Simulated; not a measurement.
`O[As]1CCO1`, relaxed with RKS PBE-D4/def2-SVP from a rough embedded geometry. The force threshold is 0.03 eV/Å; the program also tests the step.

Total charge 0; spin multiplicity 1.

Start:

```xyz
10

O    -2.009   -0.039   -0.468
As   -1.061    0.207    1.049
C     0.407    0.899    0.056
C     1.078   -0.540   -0.071
O     0.042   -1.234    0.667
H    -2.790   -0.704   -0.182
H     0.167    1.311   -0.946
H     1.106    1.535    0.655
H     2.001   -0.590    0.387
H     1.058   -0.845   -1.145
```

```
step  energy (eV)  largest force (eV/Å)  largest move (Å)
   1  -67061.7517                 5.137             0.000
   2  -67062.3382                 1.048             0.191
   3  -67062.4323                 0.546             0.105
   4  -67062.4494                 0.179             0.019
   5  -67062.4508                 0.103             0.011
   6  -67062.4514                 0.013             0.007
```

End:

```xyz
10

O    -2.094   -0.090   -0.488
As   -1.060    0.038    1.012
C     0.456    0.883    0.033
C     1.085   -0.522   -0.057
O     0.190   -1.308    0.759
H    -2.956   -0.465   -0.220
H     0.127    1.337   -0.921
H     1.022    1.620    0.635
H     2.120   -0.584    0.348
H     1.110   -0.909   -1.101
```

Run time 12 s (4 threads of a server CPU on a shared host); peak host memory 0.17 GiB.

Hardware for the timed runs behind this: 4 threads of AMD EPYC 7R43. The machines were shared, and the program was a development build.
